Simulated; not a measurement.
Reactions of C$_{2}$H$_{6}$OSi (`CO[Si]C`).

Calculated with an electronic-structure code (gas phase, PBE0-D4/def2-TZVP geometries, no zero-point term in ΔE). CBS: MP2 limit from def2 TZ/QZ plus the TZ coupled-cluster correction, frozen cores. This one scheme is used for every species, atoms too. Functionals use def2-TZVPP. Open shells (•) are unrestricted, without spin–orbit coupling. Spin–orbit coupling would lower the free atoms: a little for C, O, Si. One conformer a species, not always the lowest.

```json
{"reaction": "`CO[Si]C` → `[SiH3]C1CO1`", "MP2/CBS(def2) (kJ/mol)": "136", "B2PLYP (kJ/mol)": "145", "ωB97M-V (kJ/mol)": "148"}
{"reaction": "`CO[Si]C` + H₂ → `C[SiH]` + CH₃OH", "MP2/CBS(def2) (kJ/mol)": "138", "B2PLYP (kJ/mol)": "128", "ωB97M-V (kJ/mol)": "129"}
{"reaction": "`CO[Si]C` + `CC` → `CC[Si]C` + CH₃OH", "MP2/CBS(def2) (kJ/mol)": "156", "B2PLYP (kJ/mol)": "164", "ωB97M-V (kJ/mol)": "157"}
{"reaction": "`CO[Si]C` + `CN(C)CO` → `C[Si]N(C)C` + `COCO`", "MP2/CBS(def2) (kJ/mol)": "22", "B2PLYP (kJ/mol)": "22", "ωB97M-V (kJ/mol)": "24"}
{"reaction": "`CO[Si]C` → `C[SiH2]C=O`", "MP2/CBS(def2) (kJ/mol)": "31", "B2PLYP (kJ/mol)": "29", "ωB97M-V (kJ/mol)": "38"}
{"reaction": "`CO[Si]C` → `C1OC[SiH2]1`", "MP2/CBS(def2) (kJ/mol)": "123", "B2PLYP (kJ/mol)": "131", "ωB97M-V (kJ/mol)": "130"}
{"reaction": "`CO[Si]C` + H₂O → `CO[Si]O` + CH₄", "MP2/CBS(def2) (kJ/mol)": "-166", "B2PLYP (kJ/mol)": "-173", "ωB97M-V (kJ/mol)": "-169"}
{"reaction": "`CO[Si]C` + `ClC1=CC=C1` → `CO[Si]Cl` + `CC1=CC=C1`", "MP2/CBS(def2) (kJ/mol)": "-191", "B2PLYP (kJ/mol)": "-189", "ωB97M-V (kJ/mol)": "-190"}
{"reaction": "`CO[Si]C` + NH₃ → `CO[Si]N` + CH₄", "MP2/CBS(def2) (kJ/mol)": "-128", "B2PLYP (kJ/mol)": "-130", "ωB97M-V (kJ/mol)": "-126"}
{"reaction": "`CO[Si]C` → 2 C• + 6 H• + O• + Si•", "MP2/CBS(def2) (kJ/mol)": "3777", "B2PLYP (kJ/mol)": "3696", "ωB97M-V (kJ/mol)": "3752"}
```

Give the CCSD(T)/CBS values in the same order. (An estimate is asked.)

The calculation gave: 143, 127, 153, 21, 33, 127, -162, -187, -124, 3736 kJ/mol.

Largest T1 diagnostic: 0.014, for `CO[Si]O`.

Wall times of runs on species here (2 to 14 atoms): PBE0-D4/def2-TZVPP single point (20 runs), 0.05 to 4.7 s each; wB97M-V/def2-TZVPP single point (20 runs), 0.15 to 18 s each; PBE0-D4/def2-TZVP relaxation (20 runs), 0.15 to 68 s each; PBE0-D4/def2-TZVP vibrational analysis (19 runs), 0.15 s to 3.8 min each. They ran on 2 to 4 threads of various AMD EPYC, Arm Neoverse and Intel Xeon processors (where recorded). Some hosts were shared, and the program was a development build.
